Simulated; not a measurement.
Es II, 98 electrons, occupied as [Rn] 5f11 7s1. Calculated with a radial shooting solver on a logarithmic mesh with Libxc functionals: Dirac Kohn-Sham, OLYP, spin-unpolarised, spherical densities, point nucleus; open shells are shared between the two j in proportion to 2j + 1.

Spin-orbit splittings of the eigenvalues, e(l+1/2) - e(l-1/2), with zeta = 2 splitting/(2l+1) and mean radii in bohr:

shell	occ.	splitting (eV)	zeta (eV)	<r> j=l-1/2	<r> j=l+1/2
2p	6	5556	3704	0.04023	0.05148
3p	6	1305	870.3	0.1228	0.1430
3d	10	252.6	101.0	0.1227	0.1285
4p	6	353.1	235.4	0.2807	0.3192
4d	10	62.99	25.19	0.3131	0.3241
4f	14	17.40	4.972	0.3073	0.3126
5p	6	90.77	60.51	0.5958	0.6771
5d	10	13.44	5.376	0.7421	0.7701
5f	11	1.805	0.5156	1.126	1.171
6p	6	13.92	9.278	1.426	1.702

The run behind this needed 0.25 s of wall time on one thread (processor not recorded).
